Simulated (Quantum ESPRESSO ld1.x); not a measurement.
Es XLI, configuration [Xe] 4f3 6s2 (not the ground configuration). Calculated with ld1.x of Quantum ESPRESSO 7.5: Dirac Kohn-Sham, PW91, spin-unpolarised, spherical densities, point nucleus; open shells are shared between the two j in proportion to 2j + 1.

Unscreened Slater integrals over Kohn-Sham orbitals (hartree). Large and small components are both included. Empty in this configuration: 5d3/2, 5d5/2, 6p1/2, 6p3/2.

integral,value
"F0(6p3/2,6p3/2)",1.0185
"F2(6p3/2,6p3/2)",0.54258
"F0(6p3/2,6p1/2)",1.0528
"G2(6p3/2,6p1/2)",0.51826
"F0(6p3/2,6s1/2)",1.0598
"G1(6p3/2,6s1/2)",0.65478
"F0(6p3/2,5d5/2)",1.1843
"F2(6p3/2,5d5/2)",0.48254
"G1(6p3/2,5d5/2)",0.12386
"G3(6p3/2,5d5/2)",0.13064
"F0(6p3/2,5d3/2)",1.1908
"F2(6p3/2,5d3/2)",0.47673
"G1(6p3/2,5d3/2)",0.12168
"G3(6p3/2,5d3/2)",0.12754
"F0(6p1/2,6p1/2)",1.0940
"F0(6p1/2,6s1/2)",1.1023
"G1(6p1/2,6s1/2)",0.75501
"F0(6p1/2,5d5/2)",1.2485
"G3(6p1/2,5d5/2)",0.16695
"F0(6p1/2,5d3/2)",1.2558
"G1(6p1/2,5d3/2)",0.15517
"F0(6s1/2,6s1/2)",1.1110
"F0(6s1/2,5d5/2)",1.2620
"G2(6s1/2,5d5/2)",0.18727
"F0(6s1/2,5d3/2)",1.2694
"G2(6s1/2,5d3/2)",0.17456
"F0(5d5/2,5d5/2)",1.5809
"F2(5d5/2,5d5/2)",0.82454
"F4(5d5/2,5d5/2)",0.57316
"F0(5d5/2,5d3/2)",1.5978
"F2(5d5/2,5d3/2)",0.83204
"G2(5d5/2,5d3/2)",0.82756
"G4(5d5/2,5d3/2)",0.57555
"F0(5d3/2,5d3/2)",1.6157
"F2(5d3/2,5d3/2)",0.84147

Cost: the run behind this took 0.77 s (wall time) on one thread (processor not recorded).
